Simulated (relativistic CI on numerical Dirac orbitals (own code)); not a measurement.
# Energy levels of Rn¹⁴⁺

Method of calculation: Dirac-Coulomb-Breit CI, separate exchange-only KLI orbitals for each configuration, model QED (radiative potential, 1s self-energy scaled to tabulated hydrogen-like ionisation energies), unscaled Slater integrals (own radial code, finite nucleus).

Configurations in the expansion (outside the closed core [Kr] 4d10 4f14): 5s2 5p6 5d4, 5s2 5p6 5d3 5f, 5s2 5p5 5d5, 5s2 5p6 5d3 6s, 5s2 5p6 5d3 6p, 5s2 5p6 5d3 5g, 5s 5p6 5d5, 5s2 5p6 5d2 5f 6s, 5s2 5p6 5d2 6s 6p, 5s2 5p6 5d3 6d, 5s2 5p6 5d3 7s, 5s 5p6 5d4 5f, 5s2 5p6 5d2 6s2, 5s2 5p6 5d 5f 6s2, 5s2 5p6 5d 6s2 6p, 5s2 5p6 5d 5g 6s2. Double excitations out of closed p, d and f shells are left out; levels of such configurations are missing from the list, as are those of other unlisted configurations, and high levels can miss mixing partners.

The lowest level is 5s2 5p6 5d4 3P_0, with 53 % of that term; Hund's rules for 5s2 5p6 5d4 give 5D with J = 0, of which the calculation keeps J, while another term leads.

```
No.  Configuration  Term  J  E (cm⁻¹)   %  Next component (%)   jj configuration (%)
  1    5s2 5p6 5d4    3P  0       0.0  53               38 5D           5d3/2^4 (94)
  2    5s2 5p6 5d4    5D  1   31121.4  70               30 3P     5d3/2^3 5d5/2 (95)
  3    5s2 5p6 5d4    5D  2   47628.3  68                9 3D     5d3/2^3 5d5/2 (68)
  4    5s2 5p6 5d4    3F  4   51926.7  31               20 3H     5d3/2^3 5d5/2 (93)
  5    5s2 5p6 5d4    5D  3   54836.1  46               23 3F     5d3/2^3 5d5/2 (73)
  6    5s2 5p6 5d4    5D  0   78175.9  58               23 3P   5d3/2^2 5d5/2^2 (92)
  7    5s2 5p6 5d4    5D  4   82586.5  43               41 3H   5d3/2^2 5d5/2^2 (89)
  8    5s2 5p6 5d4    3F  2   85223.4  35               23 5D   5d3/2^2 5d5/2^2 (74)
  9    5s2 5p6 5d4    3G  3   86263.8  49               35 5D   5d3/2^2 5d5/2^2 (73)
 10    5s2 5p6 5d4    3H  5   93750.5  70               30 3G  5d3/2^2 5d5/2^2 (100)
 11    5s2 5p6 5d4    3P  1   96401.0  53               29 3D   5d3/2^2 5d5/2^2 (87)
 12    5s2 5p6 5d4    3H  6   99343.7  56               44 1I   5d3/2^2 5d5/2^2 (97)
 13    5s2 5p6 5d4    3G  4  105294.3  61               33 1G   5d3/2^2 5d5/2^2 (95)
 14    5s2 5p6 5d4    3F  3  106192.8  42               34 3D   5d3/2^2 5d5/2^2 (89)
 15    5s2 5p6 5d4    3D  2  106539.3  39               31 3P   5d3/2^2 5d5/2^2 (92)
 16    5s2 5p6 5d4    3F  4  124197.2  44               29 5D     5d3/2 5d5/2^3 (56)
 17    5s2 5p6 5d4    3F  2  125448.9  39               30 3P   5d3/2^2 5d5/2^2 (81)
 18    5s2 5p6 5d4    3F  3  133520.3  47               19 3G     5d3/2 5d5/2^3 (90)
 19    5s2 5p6 5d4    3F  4  140709.0  44               38 1G   5d3/2^2 5d5/2^2 (64)
 20    5s2 5p6 5d4    3D  1  140989.7  66               22 3P     5d3/2 5d5/2^3 (90)
 21    5s2 5p6 5d4    3G  5  141756.4  70               30 3H     5d3/2 5d5/2^3 (99)
 22    5s2 5p6 5d4    1I  6  144636.3  56               44 3H     5d3/2 5d5/2^3 (97)
 23    5s2 5p6 5d4    3P  2  145947.9  58               20 3D   5d3/2^2 5d5/2^2 (69)
 24    5s2 5p6 5d4    1S  0  152946.9  51               48 3P     5d3/2 5d5/2^3 (77)
 25    5s2 5p6 5d4    3F  2  156594.1  59               33 3P     5d3/2 5d5/2^3 (68)
 26    5s2 5p6 5d4    1F  3  158170.9  43               32 3D     5d3/2 5d5/2^3 (94)
 27    5s2 5p6 5d4    3F  3  178989.0  70               27 1F     5d3/2 5d5/2^3 (99)
 28    5s2 5p6 5d4    3P  1  179200.8  94                4 3D     5d3/2 5d5/2^3 (96)
 29    5s2 5p6 5d4    1S  0  181006.9  50               47 3P   5d3/2^2 5d5/2^2 (61)
 30    5s2 5p6 5d4    1G  4  182599.2  78               16 3F     5d3/2 5d5/2^3 (80)
```

Energies count from the lowest computed level. Filled j subshells are mostly left out of the jj labels.

The mean weight of the leading LS term, summed over parents, in these 30 levels is 55 %, and that of the leading jj configuration (from the same eigenvectors) 84 %, so jj coupling describes them better and the LS labels are nominal.

At this charge energies of transitions that change n are usually good to better than 1 %, and those within a shell (Δn = 0) to a few per cent. Terms inside the open d or f shell come out 10 to 20 % too wide with unscaled integrals. Levels and lines within the n = 5 or 6 shells can be off by up to 10 % or somewhat more, and those that change n by about 2 %, since core polarisation is missing.

LS names give the leading component of a level, which can be under half, so a name can repeat, a term be missing and a line seem to break the LS rules.

The calculation behind this took 3.6 s of wall time on one thread of Arm Neoverse N1. The host was shared, so the time is rough.
